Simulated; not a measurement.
Mulliken charges of `C/C(O)=C/Br` from B3LYP/def2-TZVPP (PBE0-D4/def2-TZVP geometry).

```json
{"atom": "C1", "x (Å)": "-0.740", "y (Å)": "-0.459", "z (Å)": "1.033", "charge (e)": "-0.212"}
{"atom": "C2", "x (Å)": "0.146", "y (Å)": "0.181", "z (Å)": "0.028", "charge (e)": "0.143"}
{"atom": "O3", "x (Å)": "0.808", "y (Å)": "1.243", "z (Å)": "0.518", "charge (e)": "-0.293"}
{"atom": "C4", "x (Å)": "0.262", "y (Å)": "-0.263", "z (Å)": "-1.224", "charge (e)": "-0.133"}
{"atom": "Br5", "x (Å)": "1.405", "y (Å)": "0.595", "z (Å)": "-2.453", "charge (e)": "-0.097"}
{"atom": "H6", "x (Å)": "-1.474", "y (Å)": "0.264", "z (Å)": "1.397", "charge (e)": "0.100"}
{"atom": "H7", "x (Å)": "-0.151", "y (Å)": "-0.792", "z (Å)": "1.892", "charge (e)": "0.100"}
{"atom": "H8", "x (Å)": "-1.264", "y (Å)": "-1.314", "z (Å)": "0.608", "charge (e)": "0.084"}
{"atom": "H9", "x (Å)": "1.363", "y (Å)": "1.610", "z (Å)": "-0.185", "charge (e)": "0.199"}
{"atom": "H10", "x (Å)": "-0.272", "y (Å)": "-1.115", "z (Å)": "-1.611", "charge (e)": "0.108"}
```

Question: By hand: the dipole of these point charges (1 e Å = 4.8032 D).

Answer: Σ q r = (-0.257, -0.227, 0.203) e Å, of length 0.398 e Å = 1.91 D.

Question: How does the dipole of the full density compare? (Estimate.)

Answer: The calculation gave: (-0.164, -0.150, 0.119) e Å, 1.21 D; the point charges give 1.58 times that, at 3° from its direction.

Point charges leave out the atoms' own dipoles, such as those of lone pairs, and Mulliken's split depends on the basis, so the two needn't agree.

B3LYP here is the variant with VWN-RPA as its local correlation; programs differ in this.

Wall-clock times of runs on this molecule (10 atoms): PBE0-D4/def2-TZVPP single point, 3.4 s; PBE0-D4/def2-TZVP relaxation, 26 s; PBE0-D4/def2-TZVP vibrational analysis, 3.1 min. They ran on 4 threads of Arm Neoverse V1. The hosts were shared, so the times are rough. The program was a development build.
